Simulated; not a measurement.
Reactions of `Cl[SiH](Cl)[GeH3]`.

Computed with an electronic-structure code on PBE0-D4/def2-TZVP structures; ΔE is electronic, products minus reactants. CBS: MP2 limit from def2 TZ/QZ plus the TZ coupled-cluster correction, frozen cores. This one scheme is used for every species. DFT in def2-TZVPP. B3LYP here is the variant with VWN-RPA as its local correlation; programs differ in this. No spin–orbit coupling; open shells (•) take unrestricted orbitals. For Ge outer-core shells are correlated without core-valence functions, which leaves a few kJ/mol of doubt a bond. Scalar relativity is left out up to krypton. Each species was taken in one conformer, which may not be the lowest.

```json
{"reaction": "`Cl[SiH](Cl)[GeH3]` + `N[SiH](O)O` → `O[SiH](O)N[SiH](Cl)Cl` + GeH₄", "PBE-D4 (eV)": "-0.51", "B3LYP-D4 (eV)": "-0.66", "CCSD/CBS(def2) (eV)": "-0.66"}
{"reaction": "`Cl[SiH](Cl)[GeH3]` + `OC(F)(F)F` → `FC(F)(F)O[SiH](Cl)Cl` + GeH₄", "PBE-D4 (eV)": "-0.61", "B3LYP-D4 (eV)": "-0.81", "CCSD/CBS(def2) (eV)": "-0.82"}
{"reaction": "`Cl[SiH](Cl)[GeH3]` → `[GeH3]`• + `Cl[SiH]Cl`•", "PBE-D4 (eV)": "3.14", "B3LYP-D4 (eV)": "3.11", "CCSD/CBS(def2) (eV)": "3.32"}
{"reaction": "`Cl[SiH](Cl)[GeH3]` + `C[NH][AlH][Cl]` → `Cl[Si](Cl)(Cl)[GeH3]` + `C[NH][AlH2]`", "PBE-D4 (eV)": "0.66", "B3LYP-D4 (eV)": "0.71", "CCSD/CBS(def2) (eV)": "0.78"}
{"reaction": "`Cl[SiH](Cl)[GeH3]` + `C=CN([SiH2]Cl)[SiH2]Cl` → `C=C[N]([GeH3])[SiH2]Cl` + `Cl[SiH2][SiH](Cl)Cl`", "PBE-D4 (eV)": "0.65", "B3LYP-D4 (eV)": "0.70", "CCSD/CBS(def2) (eV)": "0.70"}
{"reaction": "`Cl[SiH](Cl)[GeH3]` → `Cl[SiH2]Cl` + `[GeH2]`", "PBE-D4 (eV)": "2.00", "B3LYP-D4 (eV)": "1.78", "CCSD/CBS(def2) (eV)": "1.85"}
{"reaction": "`Cl[SiH](Cl)[GeH3]` + `BN` → `B[NH][GeH3]` + `Cl[SiH2]Cl`", "PBE-D4 (eV)": "0.35", "B3LYP-D4 (eV)": "0.23", "CCSD/CBS(def2) (eV)": "0.15"}
{"reaction": "`Cl[SiH](Cl)[GeH3]` → `[Cl][GeH3]` + `[SiH]Cl`", "PBE-D4 (eV)": "2.50", "B3LYP-D4 (eV)": "2.37", "CCSD/CBS(def2) (eV)": "2.44"}
{"reaction": "`Cl[SiH](Cl)[GeH3]` + `NB(O)F` → `OB(F)[NH][GeH3]` + `Cl[SiH2]Cl`", "PBE-D4 (eV)": "0.20", "B3LYP-D4 (eV)": "0.06", "CCSD/CBS(def2) (eV)": "0.00"}
{"reaction": "`Cl[SiH](Cl)[GeH3]` + `C=C(C)F` → `F[SiH](Cl)[GeH3]` + `C=C(C)Cl`", "PBE-D4 (eV)": "-0.39", "B3LYP-D4 (eV)": "-0.45", "CCSD/CBS(def2) (eV)": "-0.52"}
```

(1) Give the CCSD(T)/CBS values in the same order. (An estimate is asked.)

Largest T1 diagnostic: 0.013, for `[SiH]Cl`.

Answers

(1) The program gave: -0.66, -0.80, 3.39, 0.75, 0.69, 1.92, 0.17, 2.49, 0.01, -0.53 eV.

Wall-clock times of runs on species here (3 to 14 atoms): PBE-D4/def2-TZVPP single point (25 runs), 0.6 to 7 s each on 2 to 4 threads, plus one NVIDIA H100 GPU for 4 of the runs; B3LYP-D4/def2-TZVPP single point (25 runs), 0.7 to 9.5 s each on 2 to 4 threads, plus one NVIDIA H100 GPU for 4 of the runs; PBE0-D4/def2-TZVP relaxation (25 runs), 2.5 to 71 s each on 2 to 4 threads, plus one NVIDIA H100 GPU for 4 of the runs; PBE0-D4/def2-TZVP vibrational analysis (21 runs), 3 s to 4.2 min each on 2 to 4 threads, plus one NVIDIA H100 GPU for one of the runs. They ran on various AMD EPYC, Arm Neoverse and Intel Xeon processors (where recorded). Some hosts and some GPUs were shared, so the times are rough. The program was a development build.
